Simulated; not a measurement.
# Match the barriers

Saddle point of CH8BFO, closed shell (CH₅B ([BH2][CH3]) + H₂O + HF → BH₂F ([BH2][F]) + CH₄ + H₂O; bonds formed: B1–F6, C2–H7, H5–O8; bonds broken: B1–C2, H5–F6, H7–O8), PBE0-D4/def2-TZVP structure:

```tsv
atom	x (Å)	y (Å)	z (Å)
B1	-1.0558	-0.0416	0.1624
C2	0.2327	-1.1022	-0.3208
H3	-1.2771	0.7818	-0.7084
H4	-1.9668	-0.8007	0.3659
H5	0.5145	1.3457	0.9230
F6	-0.7192	0.6673	1.4130
H7	0.7397	0.2534	-0.1728
O8	1.2264	1.2885	0.1980
H9	-0.3251	-1.5970	-1.1168
H10	1.2264	-0.9597	-0.7879
H11	0.4045	-1.7942	0.5036
H12	0.9999	1.9586	-0.4591
```

Program: an electronic-structure code. Basis: def2-TZVPP, with def2-QZVPP for the basis limit. Cores are frozen in the correlated methods. Extrapolation: Hartree–Fock as exp(−7.88 √X), correlation as X^−2.97. Four methods, as single points on the PBE0-D4 structures, gave these electronic barriers from the start structure: 0.527, 0.633, 0.817, 1.335 eV.

(1) The methods were, in alphabetical order, CCSD(T), HF, PBE-D4, PBE0-D4. Which gave which? (A judgement: the text doesn't fix the answer.)

No T1 diagnostic of these runs exceeds 0.011.

Results:

(1) The calculation gives: PBE-D4 0.527; PBE0-D4 0.633; CCSD(T) 0.817; HF 1.335 eV. For comparison, CCSD(T) at an estimated basis limit (MP2 extrapolated from triple and quadruple zeta, plus CCSD(T) − MP2 in triple zeta) gives 0.805 eV.

Labels in which every atom is bracketed show which atoms are joined, not bond orders.

For scale, one of the runs: CCSD(T)/def2-TZVPP, 236 basis functions, launched by `dft run in.yaml --threads 4 --pin off --events-out ev --progress --plain --max-ram 9574MiB`. Hardware: 4 CPU threads of an Arm Neoverse V2, shared host. Wall time 100 s; peak host memory 4.7 GiB.
